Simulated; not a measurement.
Consider the redistribution: `N[SiH](Br)C=O` + `[CH3][Al]([Cl])[I]` → `O=C[SiH2]Br` + `N[CH2][Al]([Cl])[I]`.

Gas-phase electronic energies from the program, PBE0-D4/def2-TZVP geometries. CCSD(T)/CBS adds triple-zeta CCSD(T) − MP2 to the extrapolated MP2 energy (def2 sets, frozen cores). DFT in def2-TZVPP. B3LYP here is the variant with VWN-RPA as its local correlation; programs differ in this. Elements past krypton have def2 core potentials. For Br, I outer-core shells are correlated without core-valence functions, which leaves a few kJ/mol of doubt a bond. Scalar relativity is left out up to krypton. One conformer a species, not always the lowest.

```json
{"level": "ωB97X-V", "ΔE (kcal/mol)": "41.4"}
{"level": "PBE", "ΔE (kcal/mol)": "38.6"}
{"level": "r2SCAN", "ΔE (kcal/mol)": "42.6"}
{"level": "B3LYP", "ΔE (kcal/mol)": "40.9"}
{"level": "SCS-MP2/def2-TZVPP", "ΔE (kcal/mol)": "42.4"}
{"level": "CCSD/def2-TZVPP", "ΔE (kcal/mol)": "42.1"}
{"level": "CCSD(T)/def2-TZVPP", "ΔE (kcal/mol)": "41.8"}
{"level": "HF/CBS(def2)", "ΔE (kcal/mol)": "43.2"}
```

(1) What does CCSD(T)/CBS give? (Estimate.)

Largest T1 diagnostic among the species: 0.012.

Results:

(1) The calculation gave: +42.6 kcal/mol. The listed levels differ from it by -1.2, -4.0, 0.0, -1.7, -0.2, -0.5, -0.8, 0.6 kcal/mol.

From PBE to PBE0 (25 % exact exchange), in def2-TZVPP and without D4, ΔE moves by +1.9 kcal/mol.

CCSD(T)/CBS has its own doubt, a few kJ/mol and more with outer-core shells, so smaller differences from it don't rank the levels.

Wall-clock times of runs on species here (7 to 9 atoms): PBE0-D4/def2-TZVPP single point (4 runs), 2.6 to 3.7 s each; wB97X-V/def2-TZVPP single point (4 runs), 5.5 to 9 s each; CCSD(T)/def2-TZVPP single point (4 runs), 71 s to 3.8 min each; PBE0-D4/def2-TZVP vibrational analysis (3 runs), 1.7 to 2.1 min each. They ran on 2 to 4 threads of Arm Neoverse V1 or Arm Neoverse V2 (where recorded). Some hosts were shared, so the times are rough. The program was a development build.
